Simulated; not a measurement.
Reactions of AlH₇Si₂ (`[AlH2][SiH2][SiH3]`).

Isolated molecules relaxed with PBE0-D4/def2-TZVP; ΔE leaves out vibrations. CCSD(T)/CBS adds triple-zeta CCSD(T) − MP2 to the extrapolated MP2 energy (def2 sets, frozen cores). This one scheme is used for every species. Functionals use def2-TZVPP. For Ge outer-core shells are correlated without core-valence functions, which leaves a few kJ/mol of doubt a bond. Scalar relativity is left out up to krypton. Each species was taken in one conformer, which may not be the lowest. Close contacts that the SMILES don't draw, and that count in the energies: H···Al 1.82 Å in `[AlH2][SiH2][O][AlH][SiH3]`; Al···F 1.96 Å in `[F][AlH][SiH2][SiH2][AlH2]`.

| reaction | CCSD(T)/CBS(def2) (kJ/mol) |
| --- | --- |
| `[AlH2][SiH2][SiH3]` + `C[SiH3]` → `C[SiH2][SiH2][AlH2]` + SiH₄ | 1 |
| `[AlH2][SiH2][SiH3]` + `C[CH2][GeH3]` → `C[CH]([AlH2])[GeH3]` + `[SiH3][SiH3]` | ? |
| `[AlH2][SiH2][SiH3]` + `[OH][AlH][SiH3]` → `[AlH2][SiH2][O][AlH][SiH3]` + SiH₄ | -135 |
| `[AlH2][SiH2][SiH3]` + `[CH3][AlH][AlH][F]` → `[F][AlH][SiH2][SiH2][AlH2]` + `[CH3][AlH2]` | -68 |
| `[AlH2][SiH2][SiH3]` + H₂S → `[AlH2][SiH2]S` + SiH₄ | -44 |
| `[AlH2][SiH2][SiH3]` + `C=[N][Al]([NH2])[OH]` → `C=[N][Al]([OH])[SiH3]` + `N[SiH2][AlH2]` | 49 |
| `[AlH2][SiH2][SiH3]` + `N[SiH2][SiH3]` → `[AlH2][NH][SiH2][SiH3]` + `[SiH3][SiH3]` | ? |
| `[AlH2][SiH2][SiH3]` + `O[SiH]1BC1` → `[SiH3][SiH]1BC1` + `O[SiH2][AlH2]` | 9 |
| `[AlH2][SiH2][SiH3]` + `O=C[SiH2][SiH3]` → `O=C[SiH2][SiH2][AlH2]` + `[SiH3][SiH3]` | -3 |
| `[AlH2][SiH2][SiH3]` + `N=[C]1[CH2][GeH2]1` → `[SiH3]/N=[C]1/[CH2][GeH2]1` + `[AlH2][SiH3]` | ? |

Problem. Fill in the missing values. (Best estimate.)

Solution. The calculation gave: `[AlH2][SiH2][SiH3]` + `C[CH2][GeH3]` → `C[CH]([AlH2])[GeH3]` + `[SiH3][SiH3]`: +14.2 kJ/mol; `[AlH2][SiH2][SiH3]` + `N[SiH2][SiH3]` → `[AlH2][NH][SiH2][SiH3]` + `[SiH3][SiH3]`: -98.7 kJ/mol; `[AlH2][SiH2][SiH3]` + `N=[C]1[CH2][GeH2]1` → `[SiH3]/N=[C]1/[CH2][GeH2]1` + `[AlH2][SiH3]`: -39.6 kJ/mol.

Largest T1 diagnostic: 0.016, for `O=C[SiH2][SiH2][AlH2]`.

Wall-clock times of runs on species here (3 to 13 atoms): PBE0-D4/def2-TZVPP single point (27 runs), 0.25 to 7.5 s each on 2 to 4 threads; PBE0-D4/def2-TZVP relaxation (27 runs), 0.6 s to 5.3 min each on 2 to 4 threads; CCSD(T)/def2-TZVPP single point (27 runs), 0.3 s to 15 min each on 2 to 4 threads, plus one NVIDIA H100 GPU for one of the runs; PBE0-D4/def2-TZVP vibrational analysis (19 runs), 2.9 s to 5 min each on 2 to 4 threads. They ran on various AMD EPYC, Arm Neoverse and Intel Xeon processors (where recorded). Some hosts and some GPUs were shared, and the program was a development build.
